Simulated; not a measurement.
Reactions of `OC(=S)[SeH]`.

Isolated molecules relaxed with PBE0-D4/def2-TZVP; ΔE leaves out vibrations. CCSD(T)/CBS is the MP2 limit (def2-TZVPP, def2-QZVPP) plus CCSD(T) − MP2 in def2-TZVPP, frozen cores. This one scheme is used for every species. Functionals use def2-TZVPP. Elements past krypton have def2 core potentials. For Ge, In, Se outer-core shells are correlated without core-valence functions, which leaves a few kJ/mol of doubt a bond. Scalar relativity is left out up to krypton. One conformer a species, not always the lowest.

```
                                                                          reaction  ωB97M-V (kJ/mol)  PBE0-D4 (kJ/mol)  ωB97X-V (kJ/mol)
                                     `OC(=S)[SeH]` + GeH₄ → `[GeH3][SeH]` + `OC=S`               -61               -58               -60
`OC(=S)[SeH]` + `C[O][Ge]([F])([SH])[Cl]` → `C[O][Ge]([F])([Cl])[SeH]` + `OC(=S)S`               -15               -16               -14
       `OC(=S)[SeH]` + `C[CH2][Al]([OH])[OH]` → `[OH][Al]([OH])[SeH]` + `CCC(O)=S`              -112              -111              -115
                                  `OC(=S)[SeH]` + silanol → `OC(=S)O[SiH3]` + H₂Se               -29               -25               -31
                                     `OC(=S)[SeH]` + `OPO` → `OP(O)[SeH]` + `OC=S`               -35               -36               -30
                                     `OC(=S)[SeH]` + `C=NC` → `C=NC[SeH]` + `OC=S`                40                44                40
                                     `OC(=S)[SeH]` + `FCS` → `FC(S)[SeH]` + `OC=S`                46                52                47
                          `OC(=S)[SeH]` + `C[O][AlH2]` → `C[O][AlH][SeH]` + `OC=S`              -130              -129              -128
             `OC(=S)[SeH]` + `[F][InH][GeH3]` → `[GeH3][SeH]` + `O[C](=S)[InH][F]`               -14               -10               -13
```

**Question.** Give the CCSD(T)/CBS values in the same order. (Best estimate.)

**Answer.** The program gave: -62, -13, -118, -18, -35, 38, 45, -135, -16 kJ/mol.

Largest T1 diagnostic: 0.019, for `O[C](=S)[InH][F]`.

Wall-clock times of runs on species here (3 to 12 atoms): PBE0-D4/def2-TZVPP single point (23 runs), 0.56 to 8.5 s each on 2 to 4 threads, plus one NVIDIA H100 GPU for 2 of the runs; wB97M-V/def2-TZVPP single point (23 runs), 1.8 to 30 s each on 2 to 4 threads, plus one NVIDIA H100 GPU for 2 of the runs; CCSD(T)/def2-QZVPP single point (4 runs), 7.5 to 38 s each on 2 threads, plus one NVIDIA H100 GPU for one of the runs; PBE0-D4/def2-TZVP vibrational analysis (18 runs), 4.5 s to 4.3 min each on 2 to 4 threads. They ran on various AMD EPYC, Arm Neoverse and Intel Xeon processors (where recorded). Some hosts and some GPUs were shared, and the program was a development build.
